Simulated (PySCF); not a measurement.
Unrelated species, one level of theory. Level of theory: PySCF, TDDFT wB97X-D/def2-SVPD, vertical, gas phase, core orbitals frozen in the response. Geometries: GFN2-xTB; one conformer of each isolated species. Triplets are in the Tamm–Dancoff approximation. 'Strongest' means the level of largest summed f among the lowest 8 singlets; it needn't be the same kind of state in each.

Task: Rank by computed lowest singlet excitation energy, highest first.
A. `O=[S@]1CC[C@@]1(C#C)F`
B. `Cc1cnn[nH]1`
C. `C=CC[SiH2]N`
D. `C=CCN[SiH3]`
E. `C/C=N/[SiH2]C`

Result: C (6.49 eV), D (6.01 eV), B (5.75 eV), A (4.90 eV), E (4.33 eV).

| SMILES | S1 (eV) | HOMO (eV) | first f ≥ 0.01 (nm) | strongest (eV) | LUMO (eV) | S1 mainly |
| --- | --- | --- | --- | --- | --- | --- |
| C=CC[SiH2]N | 6.49 | -8.88 | 191 | 6.80 | 1.76 | H→L (44%) |
| C=CCN[SiH3] | 6.01 | -8.71 | 206 | 7.65 | 1.79 | H→L (88%) |
| Cc1cnn[nH]1 | 5.75 | -9.22 | 185 | 6.69 | 1.76 | H-1→L (94%) |
| C#C[C@@]1(F)CC[S@@]1=O | 4.90 | -8.85 | 253 | 6.65 | 0.81 | H→L (87%) |
| C/C=N/[SiH2]C | 4.33 | -8.67 | 187 | 7.58 | 1.39 | H→L (96%) |

H and L stand for HOMO and LUMO.

- `C=CC[SiH2]N`: Löwdin shares by element: HOMO carbon 69%, silicon 9% (atoms not listed hold the other 22%); LUMO carbon 36% or more, silicon 18%, nitrogen 7% (atoms not listed hold the other 38%).
- `C=CCN[SiH3]`: Löwdin shares by element: HOMO nitrogen 53%, silicon 10%, carbon 9% or more, hydrogen 6% or more (atoms not listed hold the other 22%); LUMO carbon 47%, silicon 17% (atoms not listed hold the other 36%).
- `Cc1cnn[nH]1`: Löwdin shares by element: HOMO carbon 52% or more, nitrogen 30% or more (atoms not listed hold the other 18%); LUMO nitrogen 60%, carbon 18% or more (atoms not listed hold the other 21%).
- `C#C[C@@]1(F)CC[S@@]1=O`: Löwdin shares by element: HOMO oxygen 39%, sulfur 29%, carbon 15% or more (atoms not listed hold the other 17%); LUMO carbon 43% or more, sulfur 29% (atoms not listed hold the other 28%).
- `C/C=N/[SiH2]C`: Löwdin shares by element: HOMO nitrogen 57%, carbon 20% or more, silicon 10%; LUMO carbon 44% or more, nitrogen 30%, silicon 7% (atoms not listed hold the other 18%).

Time and hardware: 5 timed runs behind this (TDDFT wB97X-D/def2-SVPD; inputs of 11 to 14 atoms) needed 17 to 57 s of wall time each (median 40 s), on one thread of Arm Neoverse N1 or Arm Neoverse V1. The hosts were shared with other jobs, which can slow a run.
